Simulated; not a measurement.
Species: Cl. Configuration: [Ne] 3s2 3p5.

Calculated with a radial shooting solver on a logarithmic mesh with Libxc functionals: scalar-relativistic Kohn-Sham, Wu-Cohen GGA, spin-polarised, spherical densities, finite nucleus; open shells are filled with parallel spins first; Fermi nuclear charge, rms radius 3.3654 fm.

Energy parts (Ry):
total: -922.32457
kinetic: 926.46615
electron-nucleus: -2200.30281
Hartree: 407.10807
exchange-correlation: -55.59598

Orbitals (lengths in bohr, moments of r in powers of bohr; r(90%) holds 90 % of the orbital's charge):
| orbital | occ. | eigenvalue (Ry) | r(90%) |
|---|---|---|---|
| 1s up | 1 | -202.1095 | 0.163 |
| 1s down | 1 | -202.0972 | 0.163 |
| 2s up | 1 | -18.55153 | 0.696 |
| 2s down | 1 | -18.53938 | 0.696 |
| 2p up | 3 | -14.08916 | 0.676 |
| 2p down | 3 | -14.07315 | 0.676 |
| 3s up | 1 | -1.54844 | 2.33 |
| 3s down | 1 | -1.47867 | 2.34 |
| 3p up | 3 | -0.65897 | 2.89 |
| 3p down | 2 | -0.59531 | 2.95 |

The highest occupied level is 3p down at -8.100 eV. The electron density at the nucleus is 3599 e/bohr^3 (large components only). Summed over all electrons, <r^2> = 27.62 bohr^2, which gives a Langevin (diamagnetic) susceptibility term of -21.9 x 10^-6 cm^3/mol.

Cost: the run behind this needed 0.17 s (wall time) on one thread (processor not recorded).
